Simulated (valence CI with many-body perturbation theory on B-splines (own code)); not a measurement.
# Cn XXXII: calculated level list

Method: relativistic CI+MBPT: three valence electrons over a frozen Dirac-Fock core [Xe] 4f14 5d10, radial functions for each j: 7 s, 7 p, 7 d, 7 f, 4 g, 2 h, with the one-electron correlation potential Σ1 (screened to all orders), the two-electron term Σ2, the three-electron term Σ3, Breit, model QED; selected single and double excitations, second order for the rest, scaled by the run's own slope (own B-spline code, finite nucleus).

No measured spectrum was set against this ion. As an estimate, large intervals hold to a few tenths of a per cent, small ones and those within an open d or f shell to about a per cent. Excitations out of the core, of the other parity, are not computed and may begin above about 161 eV (a cautious bound); beyond it only levels of the ground parity were kept, without lifetimes. The start configuration was taken from a lighter ion of the sequence.

Levels 46 to 90 of 166, with energies above the lowest level, (5f5/2^3) J=9/2. "Leading %" is the weight of the configuration and term that name the level; weights of strongly mixed levels are sums over their largest components and can fall short. In the jj column 3d3/2^4 stands for four electrons in 3d with j = 3/2. Lifetimes count E1, E2, E3, M1 and M2 decay at the calculated energies, and are blank where another channel may lead or the interval is too uncertain; long ones can be off by a factor of two.

| No. | Configuration | Term | J | E (cm⁻¹) | Leading % | Second component | Lifetime | Leading jj |
| --- | --- | --- | --- | --- | --- | --- | --- | --- |
| 46 | 5f³ | ²K° | 15/2 | 220210 | 52 | 34 % 5f³ ⁴I° | 77.8 μs | 5f7/2^3 (92 %) |
| 47 | 5f²6s | ²I | 13/2 | 225560 | 52 | 48 % 5f²6s ⁴H | 3.53 μs | 5f5/2 5f7/2 6s (87 %) |
| 48 | 5f²6s | ⁴P | 3/2 | 229410 | 62 | 19 % 5f²6s ²D | 1.91 μs | 5f5/2 5f7/2 6s (96 %) |
| 49 | 5f²6s | ⁴P | 5/2 | 229450 | 49 | 35 % 5f²6s ²F | 1.52 μs | 5f5/2 5f7/2 6s (99 %) |
| 50 | 5f³ | ²G° | 9/2 | 232230 | 51 | 24 % 5f³ ²H° | 64.3 μs | 5f7/2^3 (89 %) |
| 51 | 5f²6s | ²I | 11/2 | 233580 | 69 | 28 % 5f²6s ²H | 2.08 μs | 5f5/2 5f7/2 6s (97 %) |
| 52 | 5f³ | ²D° | 5/2 | 237570 | 40 | 38 % 5f³ ²F° | 83.2 μs | 5f5/2 5f7/2^2 (61 %) |
| 53 | 5f³ | ²H° | 11/2 | 241280 | 52 | 32 % 5f³ ⁴G° | 66.8 μs | 5f7/2^3 (95 %) |
| 54 | 5f²6s | ²P | 3/2 | 241510 | 41 | 32 % 5f²6s ⁴P | 503 ns | 5f5/2 5f7/2 6s (94 %) |
| 55 | 5f³ | ²D° | 3/2 | 241960 | 45 | 38 % 5f³ ²P° | 64.2 μs | 5f7/2^3 (98 %) |
| 56 | 5f²6s | ²P | 1/2 | 251000 | 76 | 22 % 5f²6s ⁴P | 483 ns | 5f5/2 5f7/2 6s (97 %) |
| 57 | 5f6s² | ²F° | 5/2 | 273600 | 37 | 34 % 5f³ ²F° | 20.6 μs | 5f7/2^3 (53 %) |
| 58 | 5f²6s | ⁴H | 13/2 | 275960 | 52 | 48 % 5f²6s ²I | 1.92 μs | 5f7/2^2 6s (87 %) |
| 59 | 5f²6s | ⁴F | 9/2 | 276770 | 52 | 44 % 5f²6s ²G | 2.52 μs | 5f7/2^2 6s (99 %) |
| 60 | 5f²6s | ²H | 11/2 | 287650 | 58 | 30 % 5f²6s ²I | 801 ns | 5f7/2^2 6s (95 %) |
| 61 | 5f²6s | ²F | 7/2 | 288010 | 56 | 32 % 5f²6s ²G | 987 ns | 5f7/2^2 6s (98 %) |
| 62 | 5f³ | ²F° | 7/2 | 288230 | 60 | 20 % 5f³ ²G° | 13.5 μs | 5f7/2^3 (83 %) |
| 63 | 5f6s² | ²F° | 5/2 | 292060 | 53 | 42 % 5f³ ²F° | 3.21 μs | 5f5/2 6s^2 (53 %) |
| 64 | 5f²6s | ²D | 5/2 | 302450 | 51 | 40 % 5f²6s ⁴P | 902 ns | 5f7/2^2 6s (99 %) |
| 65 | 5f²6s | ²P | 3/2 | 311710 | 51 | 39 % 5f²6s ²D | 430 ns | 5f7/2^2 6s (95 %) |
| 66 | 5f²6s | ²S | 1/2 | 355410 | 74 | 14 % 5f²6s ⁴P | 338 ns | 5f7/2^2 6s (96 %) |
| 67 | 5f6s² | ²F° | 7/2 | 356480 | 93 | 6 % 5f³ ²F° | 1.04 μs | 5f7/2 6s^2 (93 %) |
| 68 | 5f²6p | ⁴I° | 9/2 | 528790 | 56 | 33 % 5f²6p ²H° | 58.3 ps | 5f5/2^2 6p1/2 (100 %) |
| 69 | 5f²6p | ²G° | 7/2 | 548170 | 41 | 34 % 5f²6p ⁴H° | 51.9 ps | 5f5/2^2 6p1/2 (99 %) |
| 70 | 5f²6p | ⁴G° | 5/2 | 549390 | 49 | 38 % 5f²6p ²F° | 56.5 ps | 5f5/2^2 6p1/2 (98 %) |
| 71 | 5f²6p | ²D° | 3/2 | 560370 | 44 | 31 % 5f²6p ⁴F° | 53.4 ps | 5f5/2^2 6p1/2 (97 %) |
| 72 | 5f²6p | ⁴D° | 1/2 | 597700 | 41 | 41 % 5f²6p ²P° | 55.5 ps | 5f5/2^2 6p1/2 (96 %) |
| 73 | 5f²6p | ⁴I° | 11/2 | 606700 | 51 | 19 % 5f²6p ²I° | 55.7 ps | 5f5/2 5f7/2 6p1/2 (100 %) |
| 74 | 5f²6p | ⁴H° | 9/2 | 607280 | 28 | 22 % 5f²6p ⁴G° | 55.0 ps | 5f5/2 5f7/2 6p1/2 (100 %) |
| 75 | 5f²6p | ⁴G° | 7/2 | 611460 | 36 | 18 % 5f²6p ⁴F° | 55.7 ps | 5f5/2 5f7/2 6p1/2 (100 %) |
| 76 | 5f²6p | ⁴F° | 5/2 | 615820 | 37 | 24 % 5f²6p ⁴D° | 54.9 ps | 5f5/2 5f7/2 6p1/2 (100 %) |
| 77 | 5f²6p | ²H° | 9/2 | 622190 | 31 | 13 % 5f²6p ⁴G° | 52.7 ps | 5f5/2 5f7/2 6p1/2 (100 %) |
| 78 | 5f²6p | ²F° | 7/2 | 627230 | 36 | 20 % 5f²6p ⁴G° | 51.8 ps | 5f5/2 5f7/2 6p1/2 (99 %) |
| 79 | 5f²6p | ²D° | 3/2 | 635210 | 27 | 24 % 5f²6p ⁴D° | 55.5 ps | 5f5/2 5f7/2 6p1/2 (96 %) |
| 80 | 5f²6p | ²K° | 13/2 | 637290 | 45 | 35 % 5f²6p ²I° | 55.9 ps | 5f5/2 5f7/2 6p1/2 (94 %) |
| 81 | 5f²6p | ⁴P° | 1/2 | 643460 | 48 | 28 % 5f²6p ⁴D° | 56.1 ps | 5f5/2 5f7/2 6p1/2 (100 %) |
| 82 | 5f²6p | ²H° | 11/2 | 643780 | 45 | 26 % 5f²6p ⁴G° | 52.0 ps | 5f5/2 5f7/2 6p1/2 (90 %) |
| 83 | 5f²6p | ²D° | 5/2 | 645190 | 28 | 18 % 5f²6p ⁴D° | 52.6 ps | 5f5/2 5f7/2 6p1/2 (97 %) |
| 84 | 5f6s6p | ⁴G | 5/2 | 646440 | 63 | 13 % 5f6s6p ⁴F | 1.41 ns | 5f5/2 6s 6p1/2 (100 %) |
| 85 | 5f²6p | ⁴D° | 3/2 | 659680 | 39 | 29 % 5f²6p ²P° | 51.6 ps | 5f5/2 5f7/2 6p1/2 (99 %) |
| 86 | 5f6s6p | ⁴G | 7/2 | 672370 | 39 | 33 % 5f6s6p ²G | 116 ps | 5f5/2 6s 6p1/2 (98 %) |
| 87 | 5f6s6p | ⁴F | 3/2 | 678960 | 49 | 39 % 5f6s6p ²D | 116 ps | 5f5/2 6s 6p1/2 (99 %) |
| 88 | 5f6s6p | ²D | 5/2 | 680090 | 28 | 19 % 5f6s6p ⁴D | 109 ps | 5f5/2 6s 6p1/2 (99 %) |
| 89 | 5f²6p | ²H° | 11/2 | 689960 | 36 | 33 % 5f²6p ⁴G° | 53.2 ps | 5f7/2^2 6p1/2 (90 %) |
| 90 | 5f²6p | ²F° | 7/2 | 691270 | 33 | 32 % 5f²6p ⁴D° | 53.0 ps | 5f7/2^2 6p1/2 (100 %) |

The run behind this took 95 s of wall time on one thread of Intel Xeon at 2.3 GHz. The host was shared with other jobs, which can slow a run.
